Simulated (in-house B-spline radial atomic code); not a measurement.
Whole-atom quantities along the 16-electron series, configuration 1s2 2s2 2p6 3s2 3p1/2(2) 3p3/2(2). Breit and QED terms are first order and not part of the total energy; the density at the nucleus is averaged over the nuclear charge. Computed with a B-spline radial code for spherical atoms: Dirac-Hartree-Fock, jj configuration that fills j = l - 1/2 first, finite nuclei.

```csv
ion,Z,E/Z² (Eh),Σ<r²> (bohr²),n(0)/Z³ (bohr⁻³),Lamb diamagnetic shielding (ppm),repulsion over attraction,Breit energy (eV),self-energy (eV),vacuum polarisation (eV)
Np77+,93,-2.4493,0.15426,7.3243,9587.12,0.030745,847.41,952.79,-230.78
Pu78+,94,-2.4591,0.14986,7.5844,9766.58,0.030325,879.78,998.19,-245.41
Am79+,95,?,?,?,?,?,?,?,?
Cm80+,96,?,?,?,?,?,?,?,?
Bk81+,97,-2.4898,0.13752,8.9236,10335.6,0.029086,983.57,1147.23,-296.76
Cf82+,98,-2.5004,0.13367,9.3778,10534.3,0.028685,1020.37,1201.4,-316.04
Es83+,99,-2.5113,0.12995,9.8843,10738.4,0.028287,1058.38,1258,-336.71
Fm84+,100,-2.5223,0.12634,10.391,10947.6,0.027895,1097.6,1317.17,-358.64
Md85+,101,?,?,?,?,?,?,?,?
No86+,102,-2.5452,0.11947,11.58,11384.4,0.027122,1180,1443.98,-407.41
Lr87+,103,-2.557,0.11619,12.173,11611.4,0.026743,1223.19,1511.97,-434.08
```

Task: Fill in the row of Am79+.

Result: E/Z² (Eh): -2.4691; Σ<r²> (bohr²): 0.14561; n(0)/Z³ (bohr⁻³): 7.9702; Lamb diamagnetic shielding (ppm): 9951.32; repulsion over attraction: 0.029908; Breit energy (eV): 913.26; self-energy (eV): 1045.68; vacuum polarisation (eV): -261.32.

Task: Fill in the row of Cm80+.

Result: E/Z² (Eh): -2.4794; Σ<r²> (bohr²): 0.14149; n(0)/Z³ (bohr⁻³): 8.4701; Lamb diamagnetic shielding (ppm): 10141.5; repulsion over attraction: 0.029493; Breit energy (eV): 947.89; self-energy (eV): 1095.35; vacuum polarisation (eV): -278.6.

Task: Fill in the row of Md85+.

Result: E/Z² (Eh): -2.5336; Σ<r²> (bohr²): 0.12285; n(0)/Z³ (bohr⁻³): 10.966; Lamb diamagnetic shielding (ppm): 11163; repulsion over attraction: 0.027507; Breit energy (eV): 1138.13; self-energy (eV): 1379.11; vacuum polarisation (eV): -382.21.

Task: With what power of Z does the column «self-energy (eV)» change over this range?

Result: A fit of the logarithm of its size against log Z from Z = 93 to 103 has slope 4.52. One-loop self-energy scales as Z⁴F(Zα), where F varies slowly.

Timing: 11 timed runs behind this took 0.15 to 0.23 s of wall time each (median 0.2 s), on one thread (processor not recorded).
